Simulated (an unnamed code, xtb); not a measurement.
One start, two levels: TiF3 (intended: SMILES [F][Ti]([F])[F]), all coordinates scaled by 1.25.

```xyz
4

Ti    -0.0017     0.0005     0.0047
F      1.1851    -1.4655     0.9667
F     -2.1048    -0.2014    -0.0417
F      0.9214     1.6663    -0.9298
```
Charge 0, spin multiplicity 2.

With GFN2-xTB in xtb 6.7.1 the first stationary point (minimum) lies 244.8 kJ/mol below the start; the intended bonds are there; point group D3h.

Problem. What does PBE0/def2-TZVP, unrestricted (unnamed code) give from the same start?

Solution. The same connectivity: the first stationary point (minimum) lies 311.7 kJ/mol below the start; the intended bonds are there; point group D3h.
Distances (Å): Ti1–F2 1.770, Ti1–F3 1.770, Ti1–F4 1.770; angles (°): F2–Ti1–F3 120.0, F2–Ti1–F4 120.0, F3–Ti1–F4 120.0. The multiplicity was held at 2; other spin states were not compared, and one may lie lower.
GFN2-xTB: This xTB method has no spin polarisation; the multiplicity only sets the occupations.
PBE0: <S²> = 0.75. Bonds are judged by distance (1.2 times the sum of covalent radii, 1.32 for bridging hydrogen, 1.5 where pieces are held stiffly; atoms across a flat four-ring of two O, N, S or halogen bridges, and doubly bridged s-block atoms, are not joined).
